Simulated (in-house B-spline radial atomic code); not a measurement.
## BLYP excitations of the polonium ion Po⁴⁺

Method: BLYP. Computed with an all-electron radial atomic-structure program (B-spline basis): linear response of the closed shell [Xe] 4f14 5d10 6s2 with the functional's adiabatic kernel; scalar-relativistic (spin-free one-electron X2C), finite nucleus, no spin-orbit coupling, no double excitations, S, P, D and F terms only; shells from n = 4 respond. Only terms of natural parity with L up to 3 were computed.

Spin-orbit coupling is strong here, so these LS terms don't match observed levels.

Command:
```bash
python run_td.py task.json out
```
Settings (radii: box in bohr, nucleus in fm):
```
Z                        84
electrons                80
configuration            [Xe] 4f14 5d10 6s2
hamiltonian              x2c
method                   b88,lyp
box_radius               19.1
rms_radius               5.5628
intervals                70
```

Cost of the run: 2.8 s on 1 thread of Intel(R) Xeon(R) Platinum 8488C (Sapphire Rapids), on a shared host.

The lowest states, in the order of their Tamm-Dancoff energies; the method's threshold (minus the highest occupied level) is 53.78 eV. Labels give the largest channel, * marks a mixed state, and oscillator strengths are full-response dipole values. Semilocal kernels can invert the small singlet-triplet splittings of Rydberg terms. Energies in eV:

```csv
state,full response,Tamm-Dancoff,oscillator strength
6s → 6p 3P,13.222,13.278,-
6s → 6p 1P,16.355,16.846,1.59
6s → 6d 3D,28.941,28.953,-
6s → 6d 1D,?,?,-
6s → 7s 3S,30.10,30.10,-
6s → 7s 1S,30.78,30.81,-
6s → 5f 3F,31.93,31.97,-
5d → 6p 3P,32.97,32.99,-
6s → 5f 1F,33.19,33.20,-
5d → 6p 3F,33.36,33.36,-
5d → 6p 1F,33.65,33.65,-
5d → 6p 1P*,34.57,34.64,1.04
6s → 7p 3P,34.96,34.96,-
6s → 7p 1P*,35.40,35.52,0.174
6s → 7d 3D,40.70,40.71,-
6s → 8s 3S,?,?,-
6s → 7d 1D,40.88,40.88,-
6s → 8s 1S,40.93,40.94,-
6s → 6f 3F,41.78,41.78,-
6s → 6f 1F,41.94,41.94,-
```

Question: Where does 6s → 8s 3S lie?

Answer: At 40.74 eV in full response, 40.74 eV in Tamm-Dancoff.

Question: Where does 6s → 6d 1D lie?

Answer: At 29.700 eV in full response, 29.713 eV in Tamm-Dancoff.

Question: How large is the singlet-triplet splitting of 6s → 6p (P terms) in Tamm-Dancoff?

Answer: 3.57 eV, from the unrounded values.

Question: What polarisabilities and dispersion coefficient does the method give?

Answer: Dipole 7.26 bohr³, quadrupole 16.69 bohr⁵, C6 39.98 hartree·bohr⁶ for two such species.
